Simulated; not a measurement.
[Mn(H2O)(CN)5]- (C₅H₂MnN₅O⁻) was relaxed with PBE-D4 (def2-SVP) in these states: charge -1 quartet, neutral triplet. The geometries follow in no particular order.

A:

```csv
atom,x (Å),y (Å),z (Å)
Mn1,-0.227,0.125,0.078
O2,1.058,-1.589,-0.132
H3,1.871,-1.210,0.272
H4,1.223,-1.526,-1.100
C5,-1.247,1.726,0.191
N6,-1.875,2.725,0.256
C7,-0.596,-0.364,1.948
N8,-0.776,-0.699,3.067
C9,0.293,0.459,-1.820
N10,0.702,0.488,-2.928
C11,-1.766,-0.932,-0.543
N12,-2.654,-1.609,-0.930
C13,1.457,1.026,0.661
N14,2.536,1.381,0.982
```

B:

Cartesian coordinates in Å:
```
Mn 0.1845 -0.2471 -0.3587
O 1.4384 -1.7600 0.1995
H 1.0478 -2.6521 0.2979
H 2.0940 -1.6080 0.9089
C -0.8963 0.8541 -1.4558
N -1.4805 1.5702 -2.1938
C 0.7726 1.5615 0.3864
N 1.7602 0.8579 0.2110
C -0.7704 -1.6554 -1.2380
N -1.2218 -2.6198 -1.7493
C -1.0578 -0.3579 1.0347
N -1.7410 -0.4592 1.9940
C 0.1912 2.7601 0.8026
N -0.3208 3.7558 1.1607
```

Problem. Judge from the bond lengths which geometry belongs to which state (an estimate).

Solution. A is the charge -1 quartet (Mn1–C13 1.996 Å, Mn1–O2 2.153 Å, Mn1–C11 1.968 Å); B is the neutral triplet (Mn1–C13 3.224 Å, Mn1–O2 2.043 Å, Mn1–C11 1.870 Å).

Of two timed runs behind this (PBE-D4/def2-SVP relaxation; inputs of 14 atoms), the shorter needed 45 s of wall time and the longer 2 min, on one NVIDIA H100 GPU, with 2 threads of AMD EPYC 7R13. The hosts and some GPUs were shared, so the times are rough. The program was a development build.
